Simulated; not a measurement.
The boron ion B+, 4 electrons, occupied as [He] 2s2.

All-electron calculation, Dirac Kohn-Sham, PBE, spin-unpolarised, spherical densities, point nucleus. Program: a radial shooting solver on a logarithmic mesh with Libxc functionals.

Energy parts (eV):
total: -661.268
kinetic: 659.524
electron-nucleus: -1486.133
Hartree: 261.772
exchange-correlation: -96.430

Orbitals (lengths in bohr, moments of r in powers of bohr; <r^-3> diverges for s and p1/2; r(90%) holds 90 % of the orbital's charge):
\begin{tabular}{lrrrrr}
orbital & occ. & eigenvalue (eV) & <r^4> & r(90%) & <r^-3> \\ \hline
1s1/2 & 2 & -193.6234 & 0.05770 & 0.592 & - \\
2s1/2 & 2 & -19.5107 & 25.30 & 2.78 & - \\
2p1/2 & 0 & -13.3672 & 36.50 & 3.04 & - \\
2p3/2 & 0 & -13.3624 & 36.54 & 3.04 & 1.158 \\
\end{tabular}

The highest occupied level is 2s1/2 at -19.511 eV. Summed over all electrons, <r^2> = 7.797 bohr^2, which gives a Langevin (diamagnetic) susceptibility term of -6.18 x 10^-6 cm^3/mol. For comparison, the ionisation energy in NIST's Atomic Spectra Database is 25.155 eV (measured). In exact Kohn-Sham theory the highest level is minus the ionisation energy, but local and semilocal functionals leave it too shallow, through self-interaction and a potential that decays too fast; potentials with the right tail come closer. The density falls to 0.001 e/bohr^3 at r = 3.33 bohr.

Timing: the run behind this took 0.04 s (wall time) on one thread (processor not recorded).
